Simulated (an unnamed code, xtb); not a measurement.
One start, two levels: isotetrasilane (intended: SMILES [SiH3][SiH]([SiH3])[SiH3]), flat 2D drawing taken as the geometry.

```xyz
14

Si    -0.9123    -1.4121     1.7504
Si    -0.6493     0.2045     0.0967
Si    -0.3862     1.8210    -1.5569
Si     1.5486    -0.4880    -0.2305
H     -1.0778    -2.4290     2.7907
H     -2.2962    -0.9761     1.9565
H      0.4408    -1.9688     1.6729
H     -2.0505     0.6459     0.3054
H     -0.2206     2.8387    -2.5980
H     -1.7699     2.2569    -1.3509
H      1.0070     1.5125    -1.8882
H      2.9318    -0.9237    -0.4364
H      1.8817     0.4694    -1.2893
H      1.5528    -1.5513     0.7778
```
Charge 0, spin multiplicity 1.

With GFN2-xTB in xtb 6.7.1 the first stationary point (minimum) lies 160.3 kcal/mol below the start; the intended bonds are there; point group C1.

What does PBE0-D3(BJ)/def2-TZVP, restricted as run in the unnamed code give from the same start?

The same connectivity: the first stationary point (saddle of order 5, the four largest 2522i, 1152i, 661i, 319i cm⁻¹ (values below 40i count as noise); C2v, probably held by the symmetry of the start) lies 27.6 kcal/mol below the start; after following imaginary modes down in successive steps (the last along one of 86i cm⁻¹), by a further 230.6 kcal/mol in all, the intended bonds are there; point group C3v.
Bond lengths (Å): Si1–Si2 2.337, Si1–H5 1.488, Si1–H6 1.488, Si1–H7 1.488, Si2–Si3 2.337, Si2–Si4 2.337, Si2–H8 1.493, Si3–H9 1.488, Si3–H10 1.488, Si3–H11 1.488, Si4–H12 1.488, Si4–H13 1.488, Si4–H14 1.488; angles (°): Si2–Si1–H5 109.2, Si2–Si1–H6 110.8, Si2–Si1–H7 110.8, H5–Si1–H6 108.6, H5–Si1–H7 108.6, H6–Si1–H7 108.8, Si1–Si2–Si3 109.7, Si1–Si2–Si4 109.6, Si1–Si2–H8 109.3, Si3–Si2–Si4 109.6, Si3–Si2–H8 109.3, Si4–Si2–H8 109.3, Si2–Si3–H9 109.2, Si2–Si3–H10 110.8 (the first ones only). GFN2-xTB: The run left the plane of its flat start without a push: numerical noise or an electronic solution of lower symmetry broke it.
PBE0-D3(BJ): At the first point: An imaginary wavenumber of thousands of cm⁻¹ is unusually large for an out-of-plane bend; it may come from a nearby crossing of states, though the determinant was found stable here.
PBE0-D3(BJ): The large drop takes all four silicon centres from flat to tetrahedral; the electronic configuration may also change on the way. Bonds are judged by distance (1.2 times the sum of covalent radii, 1.32 for bridging hydrogen, 1.5 where pieces are held stiffly; atoms across a flat four-ring of two O, N, S or halogen bridges, and doubly bridged s-block atoms, are not joined).
